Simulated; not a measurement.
Results of a calculation; reference values are marked as such.
Bk XCVII, configuration 1s1.

Level of theory: scalar-relativistic Kohn-Sham, BLYP, spin-polarised, spherical densities, finite nucleus; open shells are filled with parallel spins first (spin-orbit coupling, left out, can overturn this in heavy ions); Fermi nuclear charge, rms radius 5.82 fm (estimated from 0.836 A^(1/3) + 0.57 fm) (a radial shooting solver on a logarithmic mesh with Libxc functionals).

Energy parts (eV):
| part | energy |
|---|---|
| total | -149741.22 |
| kinetic | 210172.09 |
| electron-nucleus | -359890.55 |
| Hartree | 1052.07 |
| exchange-correlation | -1074.84 |

Orbitals (lengths in bohr, moments of r in powers of bohr; r(90%) holds 90 % of the orbital's charge):
orbital	occ.	eigenvalue (eV)	r(90%)
1s up	1	-148969.6	0.0232

The highest occupied level is 1s up at -148970 eV. Spin moment in Bohr magnetons: 1. The electron density at the nucleus is 4.436e+06 e/bohr^3 (large components only). For comparison, the ionisation energy in NIST's Atomic Spectra Database is 149398 eV (theoretical). In exact Kohn-Sham theory the highest level is minus the ionisation energy, but local and semilocal functionals leave it too shallow, through self-interaction and a potential that decays too fast; potentials with the right tail come closer. Summed over all electrons, <r^2> = 0.0002199 bohr^2, which gives a Langevin (diamagnetic) susceptibility term of -0.000174 x 10^-6 cm^3/mol. The density falls to 0.001 e/bohr^3 at r = 0.09 bohr.

The calculation behind this took 0.03 s of wall time on one thread (processor not recorded).
